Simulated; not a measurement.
CH3ClOSi2, SMILES `O=C1[SiH2][SiH]1Cl`. Charge 0, multiplicity 1.

```xyz
8

O     0.689    0.985   -2.075
C     0.272    0.309   -1.184
Si    0.115   -1.600   -0.819
Si   -0.500    0.612    0.552
Cl    0.583    1.150    2.192
H    -0.643   -0.991    0.633
H     1.419   -1.391   -0.056
H    -1.935    0.926    0.755
```

(1) What are the harmonic wavenumbers in cm⁻¹ at PBE0-D4/def2-TZVP (finite differences of forces, unscaled)? (Best estimate.)

(2) Is this a minimum?

(3) Give the ideal-gas thermochemistry at 298.15 K and 1 bar (rigid rotor, harmonic oscillator; point group C1, symmetry number 1).

(4) Rotational constants (cm⁻¹)?

Answers

(1) The program gave: 87, 99, 295, 321, 356, 373, 461, 583, 593, 643, 671, 780, 866, 1379, 1631, 1805, 2038, 2224.

(2) Yes, all 18 modes are real.

(3) Zero-point energy 91.0 kJ/mol; H(298) − E = 111.4 kJ/mol; entropy 349.7 J/(mol·K), of which translation 168.8, rotation 118.1, vibration 62.7; G(298) − E = 7.2 kJ/mol. Modes under 100 cm⁻¹ are hindered rotations or soft bends, so the harmonic entropy is rough.

(4) 0.1348, 0.04757, 0.03981.

Wall-clock times of runs on this molecule (8 atoms): PBE0-D4/def2-TZVP relaxation, 1.7 min; PBE0-D4/def2-TZVP vibrational analysis, 2.5 min. They ran on 2 threads of AMD EPYC 9R14. The hosts were shared with other jobs. The program was a development build.
